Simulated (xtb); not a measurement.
OZr, singlet, geometry from GFN2-xTB (such geometries of metal compounds can be far from the true shape). Base run: GFN1-xTB (xtb).

xtb was given this input:
```
$ xtb mol.xyz --gfn 1 --chrg 0 --uhf 0 --json

# file mol.xyz
2

Zr    -0.00000000    -0.00000000    -0.29196683
O      0.00000000     0.00000000     1.45983413
```

Variants of this job, named by their change:

| change | ΔE vs base (eV) | SCF cycles | dipole (D) |
|---|---|---|---|
| base | 0.00 | 10 | 10.24 |
| charge = 0; multiplicity = 3 | 0.07 | 10 | 10.24 |
| charge = 2; multiplicity = 1 | 30.79 | 11 | - |
| charge = 1; multiplicity = 2 | 11.09 | 9 | - |
| charge = -1; multiplicity = 2 | -4.38 | 14 | - |
| charge = 0; multiplicity = 5 | 5.59 | 9 | 5.31 |
| charge = 1; multiplicity = 4 | 15.50 | 8 | - |

All states are at the same geometry, so the differences are vertical. In GFN-xTB differences between charges lack an empirical shift and aren't ionisation energies, and spin states lack spin polarisation.
